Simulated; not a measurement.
A first, cheap relaxation of `BC(=C)[SiH2][SiH3]`.

```yaml
crystal:
  periodic: [false, false, false]
  atoms:
    - {symbol: B, position_ang: [-0.550200, 0.606700, 1.974600]}
    - {symbol: C, position_ang: [-0.885200, -0.047300, 0.585000]}
    - {symbol: C, position_ang: [-2.069400, 0.155100, -0.072100]}
    - {symbol: Si, position_ang: [0.520500, -1.068400, -0.182400]}
    - {symbol: Si, position_ang: [1.760300, 0.217800, -1.445800]}
    - {symbol: H, position_ang: [-1.416000, 1.357300, 2.464800]}
    - {symbol: H, position_ang: [0.465100, 0.498100, 2.511600]}
    - {symbol: H, position_ang: [-2.779100, 0.795600, 0.359400]}
    - {symbol: H, position_ang: [-2.217000, -0.290900, -0.981700]}
    - {symbol: H, position_ang: [-0.155700, -2.118200, -1.000700]}
    - {symbol: H, position_ang: [1.240300, -1.714500, 0.896800]}
    - {symbol: H, position_ang: [0.970000, 0.866500, -2.464100]}
    - {symbol: H, position_ang: [2.310300, 1.290200, -0.594100]}
    - {symbol: H, position_ang: [2.793200, -0.577200, -2.022500]}
basis:
  gaussian: {orbitals: def2-SVP}
hamiltonian: {xc: pbe, dispersion: d4}
relax: {f_tol: 0.03, max_steps: 200}
```

```sh
$ dft run in.yaml --threads 4 --pin off --events-out ev --progress --plain --max-ram 10444MiB
```

Output, abridged:

```
Functional definition: PBE
  name "PBE"
  cite "Perdew, Burke & Ernzerhof, Phys. Rev. Lett. 77, 3865 (1996) doi:10.1103/PhysRevLett.77.3865"
  parent pbe
  parameter kappa = 0.804
  parameter beta = 0.06672455060314922
  exchange = pbe_x(kappa = kappa, mu = beta*pi^2/3)
  correlation = pbe_c(beta = beta)
mean field -18630.20125958 eV, -684.6472682856 hartree, gradient 7.2e-5 eV, S^2 0.000000; 0 other end points of the search recorded, 0 dependent functions left out
the calculation of the forces begins
relax step   1: F+E_penalty+E_count = -18630.54280318 eV  Δ(F+E_penalty+E_count) = +0.000e0 eV  max|allowed force component| = 2.996e0 eV/Å  Δτ_max = 0.0000 Å  (28 SCF iters, accepted)
these checks for a lower state are left out or cut short: starts, cluster_reference, orbital_swaps, neighbouring_geometries, increment
mean field -18630.77501433 eV, -684.6683533839 hartree, gradient 7.1e-6 eV, S^2 0.000000; 0 other end points of the search recorded, 0 dependent functions left out
the calculation of the forces begins
relax step   2: F+E_penalty+E_count = -18631.10816332 eV  Δ(F+E_penalty+E_count) = -5.654e-1 eV  max|allowed force component| = 9.406e-1 eV/Å  Δτ_max = 0.1844 Å  (30 SCF iters, accepted)
these checks for a lower state are left out or cut short: starts, cluster_reference, orbital_swaps, neighbouring_geometries, increment
mean field -18630.72944113 eV, -684.6666785996 hartree, gradient 9.9e-6 eV, S^2 0.000000; 0 other end points of the search recorded, 0 dependent functions left out
the calculation of the forces begins
relax step   3: F+E_penalty+E_count = -18631.05815963 eV  Δ(F+E_penalty+E_count) = +5.000e-2 eV  max|allowed force component| = 1.940e0 eV/Å  Δτ_max = 0.1935 Å  (29 SCF iters, rejected (line search))
these checks for a lower state are left out or cut short: starts, cluster_reference, orbital_swaps, neighbouring_geometries, increment
mean field -18630.88059115 eV, -684.6722332603 hartree, gradient 9.2e-6 eV, S^2 0.000000; 0 other end points of the search recorded, 0 dependent functions left out
the calculation of the forces begins
relax step   4: F+E_penalty+E_count = -18631.21251620 eV  Δ(F+E_penalty+E_count) = -1.044e-1 eV  max|allowed force component| = 3.801e-1 eV/Å  Δτ_max = 0.0966 Å  (30 SCF iters, accepted)
these checks for a lower state are left out or cut short: starts, cluster_reference, orbital_swaps, neighbouring_geometries, increment
mean field -18630.89292003 eV, -684.6726863382 hartree, gradient 1.7e-5 eV, S^2 0.000000; 0 other end points of the search recorded, 0 dependent functions left out
the calculation of the forces begins
relax step   5: F+E_penalty+E_count = -18631.22407504 eV  Δ(F+E_penalty+E_count) = -1.156e-2 eV  max|allowed force component| = 4.188e-2 eV/Å  Δτ_max = 0.1000 Å  (30 SCF iters, accepted)
these checks for a lower state are left out or cut short: starts, cluster_reference, orbital_swaps, neighbouring_geometries, increment
mean field -18630.89643817 eV, -684.6728156276 hartree, gradient 1.4e-5 eV, S^2 0.000000; 0 other end points of the search recorded, 0 dependent functions left out
the calculation of the forces begins
relax step   6: F+E_penalty+E_count = -18631.22840154 eV  Δ(F+E_penalty+E_count) = -4.327e-3 eV  max|allowed force component| = 6.006e-2 eV/Å  Δτ_max = 0.1397 Å  (29 SCF iters, accepted)
these checks for a lower state are left out or cut short: starts, cluster_reference, orbital_swaps, neighbouring_geometries, increment
mean field -18630.89791568 eV, -684.6728699249 hartree, gradient 1.1e-5 eV, S^2 0.000000; 0 other end points of the search recorded, 0 dependent functions left out
the calculation of the forces begins
relax step   7: F+E_penalty+E_count = -18631.23041364 eV  Δ(F+E_penalty+E_count) = -2.012e-3 eV  max|allowed force component| = 1.981e-1 eV/Å  Δτ_max = 0.1957 Å  (28 SCF iters, accepted)
these checks for a lower state are left out or cut short: starts, cluster_reference, orbital_swaps, neighbouring_geometries, increment
mean field -18630.89936134 eV, -684.6729230522 hartree, gradient 1.7e-5 eV, S^2 0.000000; 0 other end points of the search recorded, 0 dependent functions left out
the calculation of the forces begins
relax step   8: F+E_penalty+E_count = -18631.23181278 eV  Δ(F+E_penalty+E_count) = -1.399e-3 eV  max|allowed force component| = 5.915e-2 eV/Å  Δτ_max = 0.0267 Å  (31 SCF iters, accepted)
these checks for a lower state are left out or cut short: starts, cluster_reference, orbital_swaps, neighbouring_geometries, increment
mean field -18630.90144997 eV, -684.6729998076 hartree, gradient 1.6e-5 eV, S^2 0.000000; 0 other end points of the search recorded, 0 dependent functions left out
the calculation of the forces begins
relax step   9: F+E_penalty+E_count = -18631.23306393 eV  Δ(F+E_penalty+E_count) = -1.251e-3 eV  max|allowed force component| = 2.235e-2 eV/Å  Δτ_max = 0.0460 Å  (30 SCF iters, accepted)
these checks for a lower state are left out or cut short: starts, cluster_reference, orbital_swaps, neighbouring_geometries, increment
mean field -18630.90155248 eV, -684.6730035752 hartree, gradient 1.7e-5 eV, S^2 0.000000; 0 other end points of the search recorded, 0 dependent functions left out
the calculation of the forces begins
relax step  10: F+E_penalty+E_count = -18631.23328171 eV  Δ(F+E_penalty+E_count) = -2.178e-4 eV  max|allowed force component| = 3.402e-2 eV/Å  Δτ_max = 0.0392 Å  (31 SCF iters, accepted)
these checks for a lower state are left out or cut short: starts, cluster_reference, orbital_swaps, neighbouring_geometries, increment
mean field -18630.90143089 eV, -684.6729991066 hartree, gradient 1.7e-5 eV, S^2 0.000000; 0 other end points of the search recorded, 0 dependent functions left out
the calculation of the forces begins
relax step  11: F+E_penalty+E_count = -18631.23335726 eV  Δ(F+E_penalty+E_count) = -7.554e-5 eV  max|allowed force component| = 3.450e-2 eV/Å  Δτ_max = 0.0278 Å  (30 SCF iters, accepted)
these checks for a lower state are left out or cut short: starts, cluster_reference, orbital_swaps, neighbouring_geometries, increment
mean field -18630.90144440 eV, -684.6729996033 hartree, gradient 1.6e-5 eV, S^2 0.000000; 0 other end points of the search recorded, 0 dependent functions left out
the calculation of the forces begins
relax step  12: F+E_penalty+E_count = -18631.23341492 eV  Δ(F+E_penalty+E_count) = -5.766e-5 eV  max|allowed force component| = 2.240e-2 eV/Å  Δτ_max = 0.0043 Å  (22 SCF iters, accepted)
mean field -18630.90144440 eV, -684.6729996033 hartree, gradient 1.6e-5 eV, S^2 0.000000; 1 other end points of the search recorded, 0 dependent functions left out
the calculation of the forces begins
Total energy: -18631.23345833 eV, -684.6852008901 hartree
Atom 0 at    -0.534152     0.816886     1.799900 Å, force    -0.014278    -0.009450     0.008070 eV/Å
Atom 1 at    -0.928430    -0.068153     0.586750 Å, force    -0.022397     0.006824    -0.013287 eV/Å
Atom 2 at    -2.211592    -0.004708     0.127415 Å, force     0.019753    -0.000116    -0.000620 eV/Å
Atom 3 at     0.376773    -1.139589    -0.268142 Å, force    -0.000343    -0.002647    -0.006834 eV/Å
Atom 4 at     1.933968     0.257924    -1.352069 Å, force     0.001059     0.000683     0.001823 eV/Å
Atom 5 at    -1.396314     1.460084     2.375186 Å, force    -0.001076     0.005278    -0.002860 eV/Å
Atom 6 at     0.616522     0.887837     2.194179 Å, force     0.010785     0.003507    -0.000150 eV/Å
Atom 7 at    -2.958434     0.646435     0.619686 Å, force     0.003225    -0.003806     0.001740 eV/Å
Atom 8 at    -2.572867    -0.579226    -0.747116 Å, force     0.003872     0.002231     0.008517 eV/Å
Atom 9 at    -0.265320    -2.058769    -1.279108 Å, force     0.001065     0.001767     0.003090 eV/Å
Atom 10 at     1.101988    -1.979502     0.751907 Å, force     0.000985     0.000885    -0.002926 eV/Å
Atom 11 at     1.246727     1.044317    -2.438690 Å, force    -0.000783    -0.003973     0.004647 eV/Å
Atom 12 at     2.529697     1.230622    -0.368084 Å, force    -0.000691    -0.003007    -0.002259 eV/Å
Atom 13 at     3.048533    -0.543358    -1.973013 Å, force    -0.001179     0.001825     0.001049 eV/Å
Dipole moment:    -0.253811    -0.053890    -0.115918 e Å
```

Hardware: 4 threads of an Arm Neoverse V1 on a shared host. Wall time 22 s, peak host memory 0.17 GiB.
